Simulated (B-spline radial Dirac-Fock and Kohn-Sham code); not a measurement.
**Electron momentum distribution of Db⁷⁴⁺: Compton profiles**

System: the Db⁷⁴⁺ ion, [Ar] 3d10 4s2 4p1 (predicted ground configuration).

Input file task.json (cfg lists n, l and occupation; rrms is the nuclear radius in fm):

```json
{"items": [{
  "Z": 105,
  "q": 74,
  "cfg": [[1, 0, 2], [2, 0, 2], [2, 1, 6], [3, 0, 2], [3, 1, 6], [3, 2, 10], [4, 0, 2], [4, 1, 1]],
  "A": 268,
  "rrms": 5.9599,
  "do": ["scatter"],
  "s": [0.0, 0.09, 0.11, 0.14, 0.16, 0.19, 0.23, 0.28, 0.33, 0.4, 0.48, 0.57, 0.68, 0.82, 0.98, 1.17, 1.4, 1.68, 2.01, 2.41, 2.88, 3.45, 4.13],
  "pz": [0, 0.1, 0.2, 0.3, 0.4, 0.5, 0.6, 0.8, 1.0, 1.2, 1.4, 1.6, 1.8, 2.0, 2.5, 3.0, 4.0, 5.0, 7.0, 10.0, 15.0, 20.0, 30.0, 40.0, 60.0, 100.0],
  "hv_scatter": [1000, 2000, 10000, 17479.3, 100000, 200000, 500000, 1000000]
}]}
```

Launch: `python xray_run.py task.json out`

Level of theory: the impulse approximation on configuration-average Dirac-Fock orbitals; a radial B-spline solver. pz is in atomic units of momentum; subshell profiles are per electron, for a selection of subshells; open shells are spread over both j values by their weights.

| pz | J total | J 3s1/2 | J 4p1/2 | J 4p3/2 |
| --- | --- | --- | --- | --- |
| 0 | 0.8071 | 0.0462 | 0.0492 | 0.0538 |
| 0.5 | 0.8055 | 0.0461 | 0.0492 | 0.0538 |
| 0.6 | 0.8047 | 0.0460 | 0.0492 | 0.0538 |
| 0.8 | 0.8029 | 0.0459 | 0.0492 | 0.0538 |
| 1 | 0.8006 | 0.0457 | 0.0492 | 0.0538 |
| 1.2 | 0.7977 | 0.0455 | 0.0492 | 0.0538 |
| 1.4 | 0.7944 | 0.0452 | 0.0491 | 0.0538 |
| 1.6 | 0.7906 | 0.0450 | 0.0491 | 0.0537 |
| 1.8 | 0.7864 | 0.0446 | 0.0491 | 0.0536 |
| 2 | 0.7817 | 0.0443 | 0.0490 | 0.0535 |
| 2.5 | 0.7685 | 0.0432 | 0.0487 | 0.0530 |
| 3 | 0.7533 | 0.0420 | 0.0481 | 0.0521 |
| 4 | 0.7187 | 0.0391 | 0.0461 | 0.0491 |
| 5 | 0.6816 | 0.0356 | 0.0428 | 0.0442 |
| 7 | 0.6110 | 0.0278 | 0.0324 | 0.0303 |
| 10 | 0.5256 | 0.0168 | 0.0154 | 0.0123 |
| 15 | 0.3984 | 0.00616 | 0.00509 | 0.00614 |
| 20 | 0.2780 | 0.00375 | 0.00466 | 0.00468 |
| 30 | 0.1349 | 0.00318 | 0.00124 | 0.000726 |
| 40 | 0.07162 | 0.00146 | 0.000321 | 0.000483 |
| 60 | 0.02537 | 0.000173 | 0.000252 | 0.000245 |
| 100 | 0.006711 | 0.000101 | 6.10e-05 | 2.52e-05 |

J(0) = 0.8071. The 4s1/2 subshell gives the largest part, 19 %.

Mean momentum ⟨p⟩ by subshell (a.u.): 1s1/2 148, 2s1/2 52.5, 2p1/2 67.1, 2p3/2 48.5, 3s1/2 25.8, 3p1/2 30.4, 3p3/2 25.1, 3d3/2 29.9, 3d5/2 28.5, 4s1/2 15.9, 4p1/2 17.9, 4p3/2 15.9.

Values without a named source are computed, but for edge energies of neutral atoms, which are taken from tables.
